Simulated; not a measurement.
System: C2H6BO (charge 0, doublet). It need not be the lowest isomer of its formula. SMILES: CC[B]O
Coordinates optimised at B3LYP-D3(BJ)/def2-TZVP:
```
C
H 1 1.0988
H 1 1.0988 2 105.04
C 1 1.5307 2 110.42 3 119.05
H 4 1.0914 1 111.10 2 -178.21
H 4 1.0914 5 107.26 1 121.59
H 4 1.0917 5 107.86 6 115.95
B 1 1.5635 2 106.70 3 -113.03
O 8 1.3448 1 122.83 2 55.94
H 9 0.9623 8 114.81 1 -180.00
```
Charge 0, spin multiplicity 2.

Quantity: atomisation energy (electronic, to ground-state atoms); the coupled-cluster value holds the core correlation from cc-pwCVTZ, in eV. Valence correlation only, unless marked. UHF or UKS for open shells. Spin-orbit coupling is left out. No relativistic terms. Basis-set limits of correlation are two-point, X^-3; Hartree-Fock from the larger set.

Level to compare with: CCSD(T)/CBS(cc-pVTZ,cc-pVQZ) plus the core term, 40.18 eV. It is a level with limits of its own, and the differences hold the functionals' basis error too.

**Question.** Rank these functionals by how close they come to CCSD(T)/CBS(cc-pVTZ,cc-pVQZ), closest first: LC-wPBE/def2-TZVPD; r2SCAN0/def2-TZVPD; PBE/def2-TZVPD; SVWN5/def2-TZVPD.

**Answer.** LC-wPBE/def2-TZVPD (range-separated hybrid, 40.22 eV, difference 0.04), r2SCAN0/def2-TZVPD (hybrid meta-GGA, 39.87 eV, difference -0.31), PBE/def2-TZVPD (GGA, 40.87 eV, difference 0.69), SVWN5/def2-TZVPD (LDA, 45.80 eV, difference 5.62)
